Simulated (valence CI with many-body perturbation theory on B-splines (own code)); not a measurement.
Results of a calculation; reference values are marked as such.
**A CI+MBPT run for Cm XCI**

The program does CI of the valence electrons with many-body perturbation theory for a frozen closed Dirac-Fock core.

Command, and the settings that its task file holds:

```sh
python run_cv.py task.json out
```

```
atom Cm  Z=96  mass_number=247  rms_radius_fm=5.8153
core [He]
valence 2s2 2p3
avg = 1
basis = S
breit = 1
cap = 10000
capref = 1200
cscale = 1
de = 0.0
dress = 0
eps = 2e-08
extrap = 1
h = 0.27
hh = 1
l2 = 3
lcore = 6
maxit = 60
n2 = 5
natural = 1
nlev = 21
nno = [3, 3, 3, 2, 1]
nroot = 26
nsp = [3, 3, 2, 1, 0]
pt2 = 1
qed = 1
rpa = 1
s1 = 1
s2 = 1
s3 = 1
screen = 1
tol = 2e-05
whole = 1
```

Q: What became of the run, and why?

A: It gave no result: the electrons of core and valence do not add up to the charge. The program said: "core and valence hold 7 electrons, the ion has 6".
